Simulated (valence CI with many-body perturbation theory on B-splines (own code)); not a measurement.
## Fm50+: fill in the table

Computed by valence CI with perturbative core correlation (CI+MBPT): four valence electrons over a frozen Dirac-Fock core [Kr] 4d10, a basis of 7 s, 7 p, 7 d, 7 f, 4 g, 2 h functions for each j, with the one-electron correlation potential Σ1 (screened to all orders), the two-electron term Σ2, the three-electron term Σ3, Breit, model QED; selected single and double excitations, second order for the rest, scaled by the run's own slope (own B-spline code, finite nucleus).

No measured spectrum was set against this ion. As an estimate, large intervals hold to a few tenths of a per cent, small ones and those within an open d or f shell to about a per cent. The list stops below the first excitations out of the core.

| Level | E (cm⁻¹) |
| --- | --- |
| (4f5/2^4) J=4 | 0.0 |
| (4f5/2^4) J=2 | ? |
| (4f5/2^3 4f7/2) J=5 [a] | ? |
| (4f5/2^4) J=0 | ? |
| (4f5/2^3 4f7/2) J=4 [a] | ? |
| (4f5/2^3 4f7/2) J=1 [a] | 195580 |
| (4f5/2^3 4f7/2) J=6 [a] | 198650 |
| (4f5/2^3 4f7/2) J=7 | 207260 |
| (4f5/2^3 4f7/2) J=3 [a] | 209620 |
| (4f5/2^3 4f7/2) J=8 | ? |
| (4f5/2^3 4f7/2) J=2 [a] | 213030 |
| (4f5/2^3 4f7/2) J=3 [b] | 219510 |
| (4f5/2^3 4f7/2) J=2 [b] | 230860 |
| (4f5/2^3 4f7/2) J=5 [b] | ? |
| (4f5/2^3 4f7/2) J=4 [b] | 280290 |
| (4f5/2^3 4f7/2) J=1 [b] | 302870 |
| (4f5/2^3 4f7/2) J=4 [c] | 321630 |
| (4f5/2^3 4f7/2) J=6 [b] | 327530 |
| (4f5/2^2 4f7/2^2) J=6 [a] | 338340 |
| (4f5/2^3 4f7/2) J=5 [c] | 347480 |

Levels are named by their leading jj configuration (3d3/2^4 stands for four electrons in 3d with j = 3/2), which in mixed levels can hold well under half, so a name can repeat and another be missing. Letters in brackets count levels of one name in rising energy.

**Question.** The levels stand in rising order. What does the calculation give for the missing energies?

**Answer.** (4f5/2^4) J=2 50554; (4f5/2^3 4f7/2) J=5 [a] 154240; (4f5/2^4) J=0 158080; (4f5/2^3 4f7/2) J=4 [a] 184190; (4f5/2^3 4f7/2) J=8 212880; (4f5/2^3 4f7/2) J=5 [b] 250400.

Time and hardware: the calculation behind this needed 2.3 min (wall time) on one thread of Intel Xeon at 2.3 GHz. The host was shared, so the time is rough.
